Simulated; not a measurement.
Values are calculated unless marked as measured or tabulated.
Spin polarisation of the 5f13 shell in neutral mendelevium. Start: [Rn] 5f(up 6.5, down 6.5) 7s2; electrons of 5f are moved from spin down to spin up, other shells keep equal spins. Code: a radial shooting solver on a logarithmic mesh with Libxc functionals. Model: scalar-relativistic Kohn-Sham, LDA (Slater exchange, Perdew-Wang correlation), spin-polarised, spherical densities, point nucleus.

moment (Bohr magnetons) = 0: E - E(0) (eV) 0.000; e(5f up) (eV) -5.552; e(5f down) (eV) -5.552; 7s down minus up (eV) 0.000; 6p down minus up (eV) 0.000; 6s down minus up (eV) 0.000
moment (Bohr magnetons) = 0.25: E - E(0) (eV) -0.008; e(5f up) (eV) -5.619; e(5f down) (eV) -5.485; 7s down minus up (eV) 0.010; 6p down minus up (eV) 0.083; 6s down minus up (eV) 0.121
moment (Bohr magnetons) = 0.5: E - E(0) (eV) -0.034; e(5f up) (eV) -5.685; e(5f down) (eV) -5.416; 7s down minus up (eV) 0.020; 6p down minus up (eV) 0.165; 6s down minus up (eV) 0.243
moment (Bohr magnetons) = 0.75: E - E(0) (eV) -0.075; e(5f up) (eV) -5.749; e(5f down) (eV) -5.347; 7s down minus up (eV) 0.029; 6p down minus up (eV) 0.248; 6s down minus up (eV) 0.364
moment (Bohr magnetons) = 1: E - E(0) (eV) -0.134; e(5f up) (eV) -5.814; e(5f down) (eV) -5.277; 7s down minus up (eV) 0.039; 6p down minus up (eV) 0.331; 6s down minus up (eV) 0.486

At moment 1 the spin-polarisation energy is -0.134 eV and the 5f exchange splitting 0.537 eV, that is 0.537 eV per Bohr magneton; E = -I m^2/4 would give I = 0.537 eV.

Run times: 5 timed runs behind this needed 0.33 to 0.35 s of wall time each (median 0.34 s), on one thread (processor not recorded).
